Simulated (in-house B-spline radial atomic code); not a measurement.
Spin-orbit splittings of orbital energies (j = l + 1/2 less j = l - 1/2) and ratios of mean radii (lower j over upper j) along the 92-electron series, configuration [Rn] 5f6. Computed with a B-spline radial code for spherical atoms: Dirac-Hartree-Fock, average of the configuration, finite nuclei.

For ions that NIST doesn't list, the configuration is carried over from the isoelectronic series.

| ion | Z | splitting of 5p (eV) | radius ratio of 5p | splitting of 5d (eV) | radius ratio of 5d | splitting of 4f (eV) | radius ratio of 4f |
| --- | --- | --- | --- | --- | --- | --- | --- |
| Pu2+ | 94 | 64.232 | 0.89838 | 9.8306 | 0.96754 | 12.844 | 0.98465 |
| Am3+ | 95 | 69.184 | 0.89644 | 10.61 | 0.96734 | 13.705 | 0.98441 |
| Cm4+ | 96 | 74.488 | 0.89455 | 11.456 | 0.96721 | 14.61 | 0.98416 |
| Bk5+ | 97 | 80.154 | 0.89267 | 12.363 | 0.9671 | 15.559 | 0.9839 |
| Cf6+ | 98 | 86.199 | 0.89077 | 13.331 | 0.96699 | 16.554 | 0.98363 |
| Es7+ | 99 | 92.645 | 0.88885 | 14.359 | 0.96688 | 17.595 | 0.98336 |
| Fm8+ | 100 | 99.51 | 0.88689 | 15.449 | 0.96674 | 18.685 | 0.98309 |
| Md9+ | 101 | 106.82 | 0.88488 | 16.601 | 0.96659 | 19.824 | 0.98281 |
| No10+ | 102 | 114.59 | 0.88281 | 17.817 | 0.96641 | 21.013 | 0.98252 |
| Lr11+ | 103 | 122.86 | 0.88069 | 19.099 | 0.96621 | 22.255 | 0.98223 |
| Rf12+ | 104 | 131.65 | 0.87849 | 20.448 | 0.966 | 23.551 | 0.98193 |
| Db13+ | 105 | 140.98 | 0.87623 | 21.866 | 0.96576 | 24.902 | 0.98163 |
| Sg14+ | 106 | 150.89 | 0.87389 | 23.355 | 0.9655 | 26.309 | 0.98132 |
| Bh15+ | 107 | ? | ? | ? | ? | ? | ? |
| Hs16+ | 108 | 172.59 | 0.86898 | 26.554 | 0.96493 | 29.3 | 0.98069 |
| Mt17+ | 109 | 184.44 | 0.86641 | 28.269 | 0.96462 | 30.887 | 0.98037 |
| Ds18+ | 110 | 197.02 | 0.86375 | 30.063 | 0.9643 | 32.537 | 0.98004 |
| Rg19+ | 111 | 210.37 | 0.86099 | 31.938 | 0.96396 | 34.251 | 0.97971 |
| Cn20+ | 112 | ? | ? | ? | ? | ? | ? |
| Fl22+ | 114 | 255.49 | 0.85214 | 38.074 | 0.96285 | 39.796 | 0.9787 |
| Mc23+ | 115 | 272.41 | 0.84898 | 40.298 | 0.96245 | 41.784 | 0.97835 |
| Lv24+ | 116 | ? | ? | ? | ? | ? | ? |
| Ts25+ | 117 | 309.41 | 0.84234 | 45.027 | 0.96162 | 45.977 | 0.97764 |
| Og26+ | 118 | 329.64 | 0.83884 | 47.537 | 0.96119 | 48.186 | 0.97728 |

(1) Fill in the row of Bh15+.

(2) Fill in the row of Cn20+.

(3) Fill in the row of Lv24+.

(4) With what power of Z does the column «splitting of 5p (eV)» change over this range?

Results:

(1) splitting of 5p (eV): 161.42; radius ratio of 5p: 0.87148; splitting of 5d (eV): 24.917; radius ratio of 5d: 0.96523; splitting of 4f (eV): 27.775; radius ratio of 4f: 0.98101.

(2) splitting of 5p (eV): 224.52; radius ratio of 5p: 0.85814; splitting of 5d (eV): 33.896; radius ratio of 5d: 0.9636; splitting of 4f (eV): 36.032; radius ratio of 4f: 0.97938.

(3) splitting of 5p (eV): 290.35; radius ratio of 5p: 0.84572; splitting of 5d (eV): 42.615; radius ratio of 5d: 0.96204; splitting of 4f (eV): 43.843; radius ratio of 4f: 0.978.

(4) A fit of the logarithm of its size against log Z from Z = 94 to 118 has slope 7.19. An unscreened hydrogenic electron would give 4 at low Z; screening and relativity both raise the apparent power.

Cost: 24 timed runs behind this took 1.1 to 2.7 s of wall time each (median 1.7 s), on one thread (processor not recorded).
